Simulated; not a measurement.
Consider the formal exchange of groups at a C–F bond: `FCOC(F)(F)F` + `CF` → `FCCOC(F)(F)F` + H–F.

Computed with an electronic-structure code on PBE0-D4/def2-TZVP structures; ΔE is electronic, products minus reactants. CBS: MP2 limit from def2 TZ/QZ plus the TZ coupled-cluster correction, frozen cores. This one scheme is used for every species. Functionals use def2-TZVPP. One conformer a species, not always the lowest.

| species | ωB97M-V energy (Eh) |
| --- | --- |
| `FCOC(F)(F)F` | -552.12672 |
| `CF` | -139.74753 |
| `FCCOC(F)(F)F` | -591.42558 |
| H–F | -100.46072 |

(1) Work out ΔE.

Largest T1 diagnostic among the species: 0.012.

Results:

(1) ΔE = (-591.42558) + (-100.46072) − (-552.12672) − (-139.74753) = -0.01205 Eh = -7.6 kcal/mol. CCSD(T)/CBS gives -10.1 kcal/mol.

In def2-TZVPP, CCSD(T) changes the Hartree–Fock value by −4.6 kcal/mol (the triples alone add −0.3 kcal/mol) and MP2 changes it by −6.1 kcal/mol. From PBE to PBE0 (25 % exact exchange), in def2-TZVPP and without D4, ΔE moves by −1.0 kcal/mol.

Wall times of runs on species here: PBE0-D4/def2-TZVP relaxation (4 runs), 0.76 to 36 s each. They ran on 2 to 4 threads of AMD EPYC 7R13 or Arm Neoverse V1 (where recorded), plus one NVIDIA H100 GPU for one of the runs. Some shared hosts and GPUs; development build.
